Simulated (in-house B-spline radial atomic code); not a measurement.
Ionisation energies with and without relativity, with size and susceptibility from the Dirac run. Dirac energy differences include first-order Breit, QED and recoil terms. NIST's values go from ground level to ground level; the uncertainty of those that are theory runs from under 0.1 % in few-electron ions to several per cent in heavy many-electron ones. Computed with an all-electron radial atomic-structure program (B-spline basis): non-relativistic Hartree-Fock and Dirac-Hartree-Fock, averages of the configuration (point nuclei without relativity, finite nuclei with it).

For ions that NIST doesn't list, the configuration is carried over from the isoelectronic series.

```tsv
ion	configuration	configuration after	ionisation non-relativistic (eV)	ionisation Dirac Breit and QED (eV)	tabulated value (eV)	radius at density 0.001 (bohr)	diamagnetic susceptibility (10⁻⁶ cm³/mol)
C4+	1s2	1s1	390.8	390.9	392.0906	1.049	-0.15144
Si4+	[He] 2s2 2p6	[He] 2s2 2p5	165.4	165.4	166.767	1.769	-2.2857
Ge4+	[Ar] 3d10	[Ar] 3d9	89.0	88.4	90.5	2.301	-8.2947
Sn4+	[Kr] 4d10	[Kr] 4d9	76.5	75.5	77.03	2.741	-17.831
Pb4+	[Xe] 4f14 5d10	[Xe] 4f14 5d9	70.2	68.3	68.8	2.978	-26.743
Fl4+	[Rn] 5f14 6d9 7s1	[Rn] 5f14 6d7 7s2	-	-	-	3.363	-40.802
```

Cost: 23 timed runs behind this needed 0.01 to 2.4 s of wall time each (median 0.15 s), on one thread (processor not recorded).
